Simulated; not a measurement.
Consider the formal exchange of groups at the Si–N bond: `N[Si](N)(O)O` + `C=O` → `N[Si](O)(O)C=O` + NH₃.

Calculated with an electronic-structure code (gas phase, PBE0-D4/def2-TZVP geometries, no zero-point term in ΔE). CCSD(T)/CBS is the MP2 limit (def2-TZVPP, def2-QZVPP) plus CCSD(T) − MP2 in def2-TZVPP, frozen cores. This one scheme is used for every species. Each species was taken in one conformer, which may not be the lowest.

| species | CCSD/CBS(def2) energy (Eh) |
| --- | --- |
| `N[Si](N)(O)O` | -552.59870 |
| `C=O` | -114.37786 |
| `N[Si](O)(O)C=O` | -610.44372 |
| NH₃ | -56.50119 |

Q: Work out ΔE.

A: ΔE = (-610.44372) + (-56.50119) − (-552.59870) − (-114.37786) = 0.03165 Eh = +0.86 eV. CCSD(T)/CBS gives +0.83 eV.

Largest T1 diagnostic among the species: 0.015.

From BLYP to BHLYP (50 % exact exchange), in def2-TZVPP and without D4, ΔE moves by +0.15 eV. In def2-TZVPP, CCSD(T) changes the Hartree–Fock value by −0.14 eV (the triples alone add −0.03 eV) and MP2 changes it by −0.10 eV. Leaving LDA and LC-ωPBE aside and taking each functional with its dispersion term where it has one, the values, not all of them listed here, spread over 0.18 eV, from PBE-D4 to BHLYP-D4. LDA lies +0.05 eV from PBE without D4.

Wall-clock times of runs on species here (4 to 11 atoms): PBE0-D4/def2-TZVPP single point (4 runs), 0.35 to 3.7 s each; PBE0-D4/def2-TZVP vibrational analysis (4 runs), 4 s to 3.9 min each. They ran on 2 to 4 threads of AMD EPYC 7R13 or virtual AMD Turin (where recorded). Some hosts were shared with other jobs. The program was a development build.
